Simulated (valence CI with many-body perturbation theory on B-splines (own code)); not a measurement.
**Level structure of Ra LXXXII**

Method: configuration interaction combined with many-body perturbation theory (CI+MBPT): five valence electrons over a frozen Dirac-Fock core [He], radial functions for each j: 11 s, 11 p, 10 d, 8 f, 5 g, 2 h, with the one-electron correlation potential Σ1 (screened to all orders), the two-electron term Σ2, the three-electron term Σ3, Breit, model QED; selected single and double excitations, second order for the rest, scaled by the run's own slope (own B-spline code, finite nucleus).

No measured spectrum was set against this ion. As an estimate, large intervals hold to a few tenths of a per cent, small ones and those within an open d or f shell to about a per cent. Among the levels kept, up to 8500 cm⁻¹ of a level comes from second order outside the variational space, and about a tenth of that is noise between levels of different J, which matters for small intervals.

Levels 91 to 135 of 210, with energies above the lowest level, (2s^2 2p1/2^2 2p3/2) J=3/2. "Leading %" is the weight of the configuration and term that name the level; weights of strongly mixed levels are sums over their largest components and can fall short. In the jj column 3d3/2^4 stands for four electrons in 3d with j = 3/2. Lifetimes count E1, E2, E3, M1 and M2 decay at the calculated energies, and are blank where another channel may lead or the interval is too uncertain; long ones can be off by a factor of two.

```
No.  Configuration  Term    J  E (Ry)  Leading %  Lifetime      g   Second component                      Leading jj
 91       2s²2p²3p   ⁴P°  3/2  1397.8         28   84.2 fs  1.409  19 % 2s²2p²3p ⁴S°       2s^2 2p3/2^2 3p1/2 (98 %)
 92       2s²2p²3p   ²D°  5/2  1397.9         38   87.2 fs  1.152  26 % 2s²2p²3p ²F°       2s^2 2p3/2^2 3p1/2 (98 %)
 93       2s²2p²3p   ²P°  1/2  1403.9         74   90.2 fs  0.637  18 % 2s²2p²3p ⁴D°       2s^2 2p3/2^2 3p1/2 (98 %)
 94        2s2p³3s   ⁶S°  5/2  1409.4         50   5.60 fs  1.627   41 % 2s2p³3s ⁴D°      2s 2p1/2 2p3/2^2 3s (99 %)
 95        2s2p³3s   ⁴S°  3/2  1412.3         49   1.45 fs  1.458   30 % 2s2p³3s ⁴D°      2s 2p1/2 2p3/2^2 3s (99 %)
 96        2s2p³3s   ⁴D°  7/2  1412.8        100   4.37 fs  1.374                        2s 2p1/2 2p3/2^2 3s (100 %)
 97        2s2p³3s   ²D°  5/2  1415.5         76   1.54 fs  1.185   22 % 2s2p³3s ⁴D°     2s 2p1/2 2p3/2^2 3s (100 %)
 98        2s2p³3p    ⁶P  3/2  1420.0         41   2.31 fs  1.716    20 % 2s2p³3p ⁴D  2s 2p1/2 2p3/2^2 3p1/2 (100 %)
 99        2s2p³3s   ⁴P°  1/2  1420.2         85   2.44 fs  2.331   15 % 2s2p³3s ²P°     2s 2p1/2 2p3/2^2 3s (100 %)
100        2s2p³3p    ⁴F  5/2  1420.9         29   1.26 fs  1.319    22 % 2s2p³3p ⁴P  2s 2p1/2 2p3/2^2 3p1/2 (100 %)
101        2s2p³3s   ²S°  1/2  1422.5         55   1.21 fs  1.066   44 % 2s2p³3s ⁴D°     2s 2p1/2 2p3/2^2 3s (100 %)
102        2s2p³3s   ⁴P°  3/2  1422.7         35   1.93 fs  1.402   20 % 2s2p³3s ²P°     2s 2p1/2 2p3/2^2 3s (100 %)
103        2s2p³3s   ²D°  3/2  1422.8         55   1.51 fs  1.143   18 % 2s2p³3s ⁴P°     2s 2p1/2 2p3/2^2 3s (100 %)
104        2s2p³3s   ²D°  3/2  1423.2         37   3.09 fs  1.296   34 % 2s2p³3s ⁴S°     2s 2p1/2 2p3/2^2 3s (100 %)
105        2s2p³3p    ²F  7/2  1423.4         44    930 as  1.184    33 % 2s2p³3p ⁴F  2s 2p1/2 2p3/2^2 3p1/2 (100 %)
106        2s2p³3s   ²D°  5/2  1423.5         85   3.36 fs  1.197   11 % 2s2p³3s ⁴D°     2s 2p1/2 2p3/2^2 3s (100 %)
107        2s2p³3s   ²P°  1/2  1425.7         96   2.68 fs  0.662                        2s 2p1/2 2p3/2^2 3s (100 %)
108        2s2p³3p    ⁴P  5/2  1427.5         51   1.44 fs  1.400    26 % 2s2p³3p ²D  2s 2p1/2 2p3/2^2 3p1/2 (100 %)
109        2s2p³3p    ⁴D  1/2  1430.4         71   2.06 fs  0.250    22 % 2s2p³3p ²P  2s 2p1/2 2p3/2^2 3p1/2 (100 %)
110        2s2p³3p    ⁴P  1/2  1432.0         52    846 as  1.516    26 % 2s2p³3p ²P  2s 2p1/2 2p3/2^2 3p1/2 (100 %)
111        2s2p³3p    ²P  3/2  1432.2         29    955 as  1.021    27 % 2s2p³3p ⁴F  2s 2p1/2 2p3/2^2 3p1/2 (100 %)
112        2s2p³3p    ²F  5/2  1432.5         62   1.39 fs  0.953    17 % 2s2p³3p ²D  2s 2p1/2 2p3/2^2 3p1/2 (100 %)
113        2s2p³3p    ⁴D  3/2  1432.9         36    895 as  1.055    36 % 2s2p³3p ²D  2s 2p1/2 2p3/2^2 3p1/2 (100 %)
114        2s2p³3p    ²P  3/2  1437.3         40   1.20 fs  1.156    24 % 2s2p³3p ²D  2s 2p1/2 2p3/2^2 3p1/2 (100 %)
115        2s2p³3p    ⁴P  1/2  1437.5         42   1.59 fs  1.854    33 % 2s2p³3p ²S  2s 2p1/2 2p3/2^2 3p1/2 (100 %)
116          2p⁴3s    ⁴P  5/2  1455.4         67   4.78 fs  1.423      32 % 2p⁴3s ²D       2p1/2^2 2p3/2^2 3s (99 %)
117          2p⁴3s    ²P  3/2  1456.5         55   1.45 fs  1.148      32 % 2p⁴3s ²D       2p1/2^2 2p3/2^2 3s (98 %)
118          2p⁴3s    ²S  1/2  1462.0         65   2.45 fs  1.971      23 % 2p⁴3s ⁴P       2p1/2^2 2p3/2^2 3s (99 %)
119       2s²2p²3p   ⁴D°  7/2  1464.8         65   43.6 fs  1.292  34 % 2s²2p²3p ²F°       2s^2 2p3/2^2 3p3/2 (99 %)
120       2s²2p²3p   ²D°  5/2  1464.9         52   41.4 fs  1.290  38 % 2s²2p²3p ⁴P°       2s^2 2p3/2^2 3p3/2 (99 %)
121       2s²2p²3p   ²P°  1/2  1465.0         52   39.3 fs  1.240  36 % 2s²2p²3p ²S°       2s^2 2p3/2^2 3p3/2 (99 %)
122          2p⁴3p   ⁴P°  3/2  1465.4         30    548 as  1.418     18 % 2p⁴3p ⁴S°    2p1/2^2 2p3/2^2 3p1/2 (99 %)
123          2p⁴3p   ²D°  5/2  1465.4         36    552 as  1.157     26 % 2p⁴3p ⁴D°    2p1/2^2 2p3/2^2 3p1/2 (99 %)
124       2s²2p²3p   ²P°  3/2  1469.7         61   34.5 fs  1.288  14 % 2s²2p²3p ²D°       2s^2 2p3/2^2 3p3/2 (99 %)
125          2p⁴3p   ²P°  1/2  1471.5         73    549 as  0.634     19 % 2p⁴3p ⁴D°    2p1/2^2 2p3/2^2 3p1/2 (99 %)
126       2s²2p²3p   ²P°  3/2  1472.2         61   41.6 fs  1.306  14 % 2s²2p²3p ²D°       2s^2 2p3/2^2 3p3/2 (99 %)
127       2s²2p²3d    ²F  7/2  1475.7         38    327 as  1.066   30 % 2s²2p²3d ²G       2s^2 2p3/2^2 3d3/2 (99 %)
128       2s²2p²3d    ²D  3/2  1475.7         29    314 as  1.160   27 % 2s²2p²3d ⁴P       2s^2 2p3/2^2 3d3/2 (99 %)
129       2s²2p²3d    ⁴D  5/2  1475.8         28    300 as  1.112   25 % 2s²2p²3d ²F       2s^2 2p3/2^2 3d3/2 (98 %)
130       2s²2p²3d    ⁴P  1/2  1476.2         51    250 as  1.702   22 % 2s²2p²3d ²P       2s^2 2p3/2^2 3d3/2 (99 %)
131       2s²2p²5s    ⁴P  1/2  1480.4         45   4.12 fs  1.993   32 % 2s²2p²5s ²S         2s^2 2p1/2^2 5s (100 %)
132       2s²2p²3d    ²D  3/2  1481.9         70    318 as  0.796   13 % 2s²2p²3d ⁴F       2s^2 2p3/2^2 3d3/2 (98 %)
133       2s²2p²5p   ²P°  1/2  1482.5         48   5.52 fs  0.655  38 % 2s²2p²5p ⁴D°      2s^2 2p1/2^2 5p1/2 (100 %)
134        2s2p³3p    ⁶P  7/2  1488.5         50   11.8 fs  1.432    29 % 2s2p³3p ⁴F   2s 2p1/2 2p3/2^2 3p3/2 (97 %)
135        2s2p³3p    ⁴P  5/2  1489.0         34   2.31 fs  1.474    26 % 2s2p³3p ⁴D   2s 2p1/2 2p3/2^2 3p3/2 (99 %)
```

Where two levels of one J and parity lie close, their mixing, g and order are uncertain.

The run behind this needed 2.6 min of wall time on one thread of Intel Xeon Platinum 8488C (Sapphire Rapids). The host was shared with other jobs, which can slow a run.
